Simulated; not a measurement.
Values are calculated unless marked as measured or tabulated.
Ionisation of the lawrencium ion Lr2+, [Rn] 5f14 7s1, to Lr3+, [Rn] 5f14, under several functionals. Scalar-relativistic Kohn-Sham, spin-unpolarised, spherical densities, point nucleus; a radial shooting solver on a logarithmic mesh with Libxc functionals.

functional,E(Lr2+) (hartree),Exc (hartree),IE (eV),-e(HOMO) (eV),<r> HOMO (bohr),IE error (eV)
B86b exchange with PBE correlation,-37550.6851,-584.4751,21.899,18.307,2.980,+0.099
SOGGA,-37539.0849,-573.0176,21.690,18.113,2.978,-0.110
exchange-only PBE,-37541.9437,-575.6835,21.444,17.712,3.027,-0.356
RPBE,-37549.5658,-583.3948,21.818,18.085,3.005,+0.018
BP86,-37551.8882,-585.6580,21.870,18.451,2.968,+0.070
BLYP,-37550.0167,-583.7646,22.102,18.407,2.983,+0.302
PBEsol,-37539.9132,-573.8477,21.789,18.255,2.971,-0.011
PW91,-37551.2014,-584.9884,21.973,18.313,2.981,+0.173

NIST Atomic Spectra Database: 21.80 eV (theoretical). Closest: PBEsol. The Delta-SCF values span 0.66 eV, the total energies 12.80 hartree. The highest occupied level is 7s. Spin polarisation and multiplet splitting are left out, so open shells lie too high by an amount that depends on their filling.

Beside tabulated values, note that spin-unpolarised runs miss the spin-polarisation part of the exchange energy of open shells, and scalar-relativistic runs lack spin-orbit coupling.

Time and hardware: 16 timed runs behind this took 0.16 to 0.18 s of wall time each (median 0.16 s), on one thread (processor not recorded).
